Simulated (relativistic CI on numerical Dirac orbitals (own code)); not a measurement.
## Radial parameters of Cm21+

Computed by Dirac-Coulomb-Breit CI, separate exchange-only KLI orbitals for each configuration, model QED (radiative potential, 1s self-energy scaled to tabulated hydrogen-like ionisation energies), unscaled Slater integrals (own radial code, finite nucleus).

Slater integrals F^k, G^k are unscaled and averaged over j, outside the closed core [Kr] 4d10 4f14; ζ comes from projecting the Hamiltonian with its Breit term on Σ l·s of the shell.

- 5s2 5p6 5d7: F^2(5d,5d) = 142930, F^4(5d,5d) = 98658, ζ(5d) = 42221 cm⁻¹; <r>(5d) = 0.7337, <r^2>(5d) = 0.6047 (bohr units).
- 5s2 5p6 5d6 5f: F^2(5d,5d) = 143050, F^4(5d,5d) = 98733, ζ(5d) = 42445, F^2(5d,5f) = 130400, F^4(5d,5f) = 88577, G^1(5d,5f) = 161420, G^3(5d,5f) = 103040, G^5(5d,5f) = 75021, ζ(5f) = 5992.2 cm⁻¹; <r>(5d) = 0.7329, <r^2>(5d) = 0.6035, <r>(5f) = 0.8298, <r^2>(5f) = 0.7801 (bohr units).
- 5s2 5p5 5d8: ζ(5p) = 428700, F^2(5d,5d) = 143040, F^4(5d,5d) = 98729, F^2(5p,5d) = 148410, G^1(5p,5d) = 183630, G^3(5p,5d) = 117170, ζ(5d) = 42459 cm⁻¹; <r>(5p) = 0.6579, <r^2>(5p) = 0.4848, <r>(5d) = 0.733, <r^2>(5d) = 0.6036 (bohr units).

Q: Give the Racah parameters of the d shell in 5s2 5p6 5d7.

A: B = F²/49 − 5F⁴/441 = 1798 cm⁻¹ and C = 35F⁴/441 = 7830 cm⁻¹.

In this model ζ of a weakly bound d, f or g electron outside closed shells comes out too small, for d by up to a factor of two or three and at times with the wrong sign; that of an outer p electron is too small as well.

Averages of the first 10 configurations, taken without configuration mixing, which lowers the lowest level and can move excited configurations by several eV; other configurations of the list can lie among them:

```json
{"Configuration": "5s2 5p6 5d7", "Parity": "even", "States": "120", "Average energy above the lowest level (eV)": "18.9"}
{"Configuration": "5s2 5p6 5d6 5f", "Parity": "odd", "States": "2940", "Average energy above the lowest level (eV)": "159.6"}
{"Configuration": "5s2 5p5 5d8", "Parity": "odd", "States": "270", "Average energy above the lowest level (eV)": "171.9"}
{"Configuration": "5s2 5p6 5d6 6s", "Parity": "even", "States": "420", "Average energy above the lowest level (eV)": "146.8"}
{"Configuration": "5s2 5p4 5d9", "Parity": "even", "States": "150", "Average energy above the lowest level (eV)": "327.1"}
{"Configuration": "5s2 5p6 5d6 5g", "Parity": "even", "States": "3780", "Average energy above the lowest level (eV)": "283.2"}
{"Configuration": "5s 5p6 5d8", "Parity": "even", "States": "90", "Average energy above the lowest level (eV)": "303.0"}
{"Configuration": "5s2 5p6 5d6 6p", "Parity": "odd", "States": "1260", "Average energy above the lowest level (eV)": "197.3"}
{"Configuration": "5s2 5p6 5d5 6s2", "Parity": "even", "States": "252", "Average energy above the lowest level (eV)": "278.4"}
{"Configuration": "5s2 5p6 5d5 5f 6s", "Parity": "odd", "States": "7056", "Average energy above the lowest level (eV)": "289.1"}
```

The calculation behind this took 3.8 s (wall time) on one thread (processor not recorded).
